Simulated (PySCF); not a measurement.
Species: In(NCMe)H3, C2H6InN.
Bonds: In1–N2, N2–C3, C3–C4. Hydrogens: H8, H9, H10 on In1; H5, H6, H7 on C4.

The calculation used PySCF 2.14.0, PBE0-D3(BJ)/def2-SVP geometry optimisation, gas phase, def2 core potentials past Kr.

**Question.** How far are the bound atoms from In1?

**Answer.** 4 atoms: H8 1.740 Å, H10 1.740 Å, H9 1.740 Å, N2 2.433 Å. The nearest atom not counted as bound is C3, at 3.59 Å.

**Question.** List the angles at In1.

**Answer.** 
```tsv
angle	degrees	distance of the outer atoms (Å)
H8–In1–H10	119.2	3.00
H8–In1–H9	119.1	3.00
H9–In1–H10	118.9	3.00
N2–In1–H9	95.6	3.13
N2–In1–H8	95.5	3.12
N2–In1–H10	95.5	3.12
```

**Question.** Describe the arrangement about In1 in numbers.

**Answer.** Angles from 95.5° to 119.2°; τ4 = (360° − α − β)/141° = 0.86 with α and β the two widest (0 for a square, 1 for a tetrahedron).

**Question.** What are the other bond lengths?

**Answer.** N2–C3 1.153 Å; C3–C4 1.448 Å; C4–H5, C4–H6, C4–H7 1.099 Å.

**Question.** Give some angles away from the centre.

**Answer.** In1–N2–C3 179.3°, N2–C3–C4 180.0°.

Charge 0, singlet. No frequency check.

Cost: the PBE0-D3(BJ)/def2-SVP geometry optimisation behind this (10 atoms in its input) needed 20 s of wall time on one thread of AMD EPYC 7R13, with a peak memory of 0.39 GiB. The host was shared with other jobs, which can slow a run.
